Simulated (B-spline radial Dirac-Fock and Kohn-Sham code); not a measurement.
Elastic scattering of 29.9 keV electrons by the Ra atom

Model: relativistic (Dirac) partial waves in the static field of the Dirac-Fock atom with Furness-McCarthy exchange, without polarisation or absorption potentials. Program: a radial atomic solver.

| θ (°) | dσ/dΩ (Å²/sr) | Sherman function |
| --- | --- | --- |
| 5 | 2.85 | 0.000 |
| 10 | 0.358 | 0.001 |
| 15 | 0.103 | -0.002 |
| 20 | 0.0438 | -0.006 |
| 25 | 0.0221 | -0.008 |
| 30 | 0.0123 | -0.004 |
| 35 | 0.00742 | 0.009 |
| 40 | 0.00478 | 0.031 |
| 45 | 0.00326 | 0.058 |
| 50 | 0.00232 | 0.086 |
| 55 | 0.00172 | 0.108 |
| 60 | 0.00132 | 0.117 |
| 65 | 0.00105 | 0.110 |
| 70 | 0.000860 | 0.082 |
| 75 | 0.000724 | 0.036 |
| 80 | 0.000626 | -0.025 |
| 85 | 0.000554 | -0.095 |
| 90 | 0.000503 | -0.168 |
| 95 | 0.000466 | -0.237 |
| 100 | 0.000439 | -0.296 |
| 105 | 0.000421 | -0.342 |
| 110 | 0.000409 | -0.374 |
| 115 | 0.000402 | -0.391 |
| 120 | 0.000399 | -0.394 |
| 125 | 0.000398 | -0.386 |
| 130 | 0.000399 | -0.369 |
| 135 | 0.000402 | -0.345 |
| 140 | 0.000405 | -0.315 |
| 145 | 0.000408 | -0.281 |
| 150 | 0.000412 | -0.244 |
| 155 | 0.000415 | -0.205 |
| 160 | 0.000418 | -0.165 |
| 165 | 0.000421 | -0.124 |
| 170 | 0.000423 | -0.083 |
| 175 | 0.000424 | -0.042 |

The total elastic cross section is 0.643 Å², the first transport cross section 0.0107 Å² and the second, weighted with (3/2) sin²θ, 0.0200 Å². The mean deflection is ⟨1 − cos θ⟩ = 0.0167, and 0.41 % of the collisions scatter beyond 90°.

On this grid of angles the cross section has a minimum near 125°.

Values without a named source are computed, but for edge energies of neutral atoms, which are taken from tables.
